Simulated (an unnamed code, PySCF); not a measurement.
Gas-phase reaction R1 → P1 + P2, each structure at its B3LYP-D3(BJ)/def2-TZVP stationary point, reached from a drawn start (curvature not checked).
R1, F4MoO (SMILES [O]=[Mo]([F])([F])([F])[F]) (charge 0, multiplicity 1):
```xyz
6

Mo     0.0507    -0.0005     0.0000
F     -0.4375     0.0092     1.7800
F     -0.4373    -0.0021    -1.7801
O      1.7025    -0.0135     0.0000
F     -0.4249     1.7828    -0.0056
F     -0.4533    -1.7760     0.0057
```
P1, F3MoO (SMILES [O]=[Mo]([F])([F])[F]) (charge 0, multiplicity 2, Z-matrix in Å and degrees):
```
Mo
O 1 1.6618
F 1 1.8592 2 122.12
F 1 1.8643 2 108.18 3 129.23
F 1 1.8643 2 108.21 4 101.49
```
P2: F atom, charge 0, multiplicity 2.

P less R. No zero-point or thermal terms; singlets are restricted closed shells; open shells are unrestricted; no spin–orbit coupling. The spin states of the d-block species are the ones drawn and need not be the lowest.

Cores are frozen in the correlated methods.

The values were computed with the unnamed code (Gaussian basis) for Hartree–Fock, density functionals and correlated methods; PySCF for M06-2X. No computed number here is a measurement. Elements past Kr take the def2 small-core potentials, without spin–orbit coupling.

```csv
level,reaction energy (kJ/mol)
HF/def2-SVP,138.1
HF/def2-TZVPP,161.4
PBE/def2-TZVPP,497.8
M06-2X/def2-TZVPP,413.6
wB97X-V/def2-TZVPP,431.5
MP2/def2-TZVPP,490.7
CCSD/def2-SVP,…
CCSD/def2-TZVPP,…
CCSD(T)/def2-TZVPP,…
```

Question: Complete the blanks.

Answer: 
- CCSD/def2-SVP, reaction energy (kJ/mol): 360.1
- CCSD/def2-TZVPP, reaction energy (kJ/mol): 374.6
- CCSD(T)/def2-TZVPP, reaction energy (kJ/mol): 413.0

The unnamed code is a first-principles code.
